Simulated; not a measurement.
Problem. Charge is removed step by step from the 6d up level of Ac, starting from [Rn] 6d(up 1, down 0) 7s2. Calculated with a radial shooting solver on a logarithmic mesh with Libxc functionals: scalar-relativistic Kohn-Sham, PBE, spin-polarised, spherical densities, point nucleus. At the starting occupation the eigenvalue is -2.441 eV. Estimate the energy to remove one whole electron from this level, the eigenvalue at the end, and how far E(n) bends from a straight line.

Solution. Delta-SCF 5.233 eV; final eigenvalue -8.218 eV; the deviation from the straight line is -0.724 eV at 0.5 electron removed, the largest on the grid computed. Slater's transition state (half an electron removed) gives 5.182 eV. Integrating minus the eigenvalue over the occupation (Janak's theorem) gives 5.231 eV. In this scalar-relativistic scheme the density is built from large components alone, so the theorem holds only approximately. The mean slope of the eigenvalue, de/dn, is 5.78 eV per electron. Ionisation energy of Ac in the NIST Atomic Spectra Database: 5.380 eV (measured).

Beside tabulated values, note that scalar-relativistic runs lack spin-orbit coupling.

Time and hardware: 11 timed runs behind this took 0.36 to 0.39 s of wall time each (median 0.37 s), on one thread of Intel Xeon Platinum 8375C. The hosts were shared with other jobs, which can slow a run.
